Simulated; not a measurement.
Species: Ti+. Configuration: [Ar] 3d2.25 4s0.75 (fractional occupations, a model configuration). Method: Dirac Kohn-Sham, B86b exchange with PBE correlation, spin-unpolarised, spherical densities, finite nucleus; open shells fill j = l - 1/2 first; Fermi nuclear charge, rms radius 3.5921 fm; computed with a radial shooting solver on a logarithmic mesh with Libxc functionals.

Unscreened Slater integrals over Kohn-Sham orbitals (hartree). Large and small components are both included. Empty in this configuration: 3d5/2.

F0(4s1/2,4s1/2): 0.27914
F0(4s1/2,3d3/2): 0.34204
G2(4s1/2,3d3/2): 0.060752
F0(4s1/2,3p3/2): 0.35759
G1(4s1/2,3p3/2): 0.023298
F0(4s1/2,3p1/2): 0.35784
G1(4s1/2,3p1/2): 0.023061
F0(4s1/2,3d5/2): 0.34186
G2(4s1/2,3d5/2): 0.061074
F0(3d3/2,3d3/2): 0.59914
F2(3d3/2,3d3/2): 0.26779
F0(3d3/2,3p3/2): 0.69286
F2(3d3/2,3p3/2): 0.31662
G1(3d3/2,3p3/2): 0.39380
G3(3d3/2,3p3/2): 0.23477
F0(3d3/2,3p1/2): 0.69494
G1(3d3/2,3p1/2): 0.39450
F0(3d3/2,3d5/2): 0.59820
F2(3d3/2,3d5/2): 0.26735
G2(3d3/2,3d5/2): 0.26725
G4(3d3/2,3d5/2): 0.16453
F0(3p3/2,3p3/2): 0.82772
F2(3p3/2,3p3/2): 0.41443
F0(3p3/2,3p1/2): 0.83085
G2(3p3/2,3p1/2): 0.41580
F0(3p3/2,3d5/2): 0.69155
F2(3p3/2,3d5/2): 0.31585
G1(3p3/2,3d5/2): 0.39285
G3(3p3/2,3d5/2): 0.23419
F0(3p1/2,3p1/2): 0.83403
F0(3p1/2,3d5/2): 0.69363
G3(3p1/2,3d5/2): 0.23440
F0(3d5/2,3d5/2): 0.59725
F2(3d5/2,3d5/2): 0.26692
F4(3d5/2,3d5/2): 0.16432

Time and hardware: the run behind this took 0.13 s (wall time) on one thread (processor not recorded).
